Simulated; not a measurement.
```yaml
crystal:
  periodic: [false, false, false]
  atoms:
    - {symbol: Fe, position_ang: [0.000118, -0.000126, -0.000078]}
    - {symbol: F, position_ang: [1.166540, 0.367030, 1.177796]}
    - {symbol: F, position_ang: [-1.166658, -0.366904, -1.177718]}
basis:
  gaussian: {orbitals: def2-mTZVP}
magnetization: {spin_polarized: true, initial_magnetization: 0}
hamiltonian: {xc: {name: HF}}
correlation: {active_space: {window: {electrons: 6, orbitals: 2}}}
output: {forces: true}
```

```sh
$ dft run in.yaml --threads 4 --pin off --events-out ev --progress --plain --max-ram 3916MiB
```

(1) Predict how the program answers.

Answers

(1) The input was rejected before any iteration.
```
Error: invalid value for `correlation.active_space`: it starts from restricted Hartree–Fock orbitals; set hamiltonian.xc: hf without magnetization.spin_polarized
```

Run time: the run behind this (3 atoms in its input) lasted 0.05 s of wall time on 4 threads of AMD EPYC 7R43. The host was shared, so the time is rough. The program was a development build.
